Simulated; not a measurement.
Task: Ra, 88 electrons, occupied as [Rn] 7s2 (the NIST ground configuration). Method: Dirac Kohn-Sham, LDA (Slater exchange, Perdew-Wang correlation), spin-unpolarised, spherical densities, point nucleus; computed with a radial shooting solver on a logarithmic mesh with Libxc functionals.

Spin-orbit splittings of the eigenvalues, e(l+1/2) - e(l-1/2), with zeta = 2 splitting/(2l+1) and mean radii in bohr:

| shell | occ. | splitting (eV) | zeta (eV) | <r> j=l-1/2 | <r> j=l+1/2 |
|---|---|---|---|---|---|
| 2p | 6 | 3073 | 2049 | 0.04922 | 0.05891 |
| 3p | 6 | 699.5 | 466.3 | 0.1481 | 0.1656 |
| 3d | 10 | ? | ? | 0.1432 | 0.1484 |
| 4p | 6 | 178.3 | 118.9 | 0.3431 | 0.3789 |
| 4d | 10 | 33.12 | 13.25 | 0.3781 | 0.3891 |
| 4f | 14 | 8.235 | 2.353 | 0.3851 | 0.3907 |
| 5p | 6 | 39.40 | 26.27 | 0.7675 | 0.8496 |
| 5d | 10 | 5.578 | 2.231 | 0.9795 | 1.011 |
| 6p | 6 | 5.699 | 3.799 | 1.914 | 2.179 |
| 6d | 0 | 0.2404 | 0.09616 | 4.087 | 4.348 |
| 7p | 0 | 0.4045 | 0.2697 | 6.177 | 7.017 |

Estimate the 3d splitting.

Result: 145.1 eV (zeta = 58.04 eV).

Cost: the run behind this needed 0.23 s of wall time on one thread (processor not recorded).
